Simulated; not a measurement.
Problem. Charge is removed step by step from the 4p level of the lutetium ion Lu3+, starting from [Xe] 4f14. Code: a radial shooting solver on a logarithmic mesh with Libxc functionals. Model: scalar-relativistic Kohn-Sham, PBEsol, spin-unpolarised, spherical densities, point nucleus. At the starting occupation the eigenvalue is -384.41 eV. Estimate the energy to remove one whole electron from this level, the eigenvalue at the end, and how far E(n) bends from a straight line.

Solution. Delta-SCF 396.03 eV; final eigenvalue -409.15 eV; the deviation from the straight line is -3.095 eV at 0.5 electron removed, the largest on the grid computed. Slater's transition state (half an electron removed) gives 396.44 eV. Integrating minus the eigenvalue over the occupation (Janak's theorem) gives 396.55 eV. In this scalar-relativistic scheme the density is built from large components alone, so the theorem holds only approximately. The mean slope of the eigenvalue, de/dn, is 24.7 eV per electron.

Run times: 9 timed runs behind this took 0.11 s of wall time each, on one thread (processor not recorded).
